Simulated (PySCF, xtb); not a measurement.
Ga(H)(OH)2(PH3) (GaH6O2P), SMILES P.[OH][GaH][OH] (of its parts, which are bonded in the computed structure), neutral, multiplicity 1.

GFN2-xTB (xtb) at its own geometry gives an orbital gap of 5.19 eV and a dipole moment of 2.18 D.

Geometry: PBE-D3(BJ)/def2-SVP. The structure was generated by enumeration; whether it is a known compound was not checked. The values are those of a single conformer.

Question: What does PySCF with B3LYP/def2-TZVP give? (An estimate is asked for; the answer gives what the named calculation found.)

Answer: gap 7.17 eV (levels -7.57 and -0.40 eV), dipole 2.86 D.
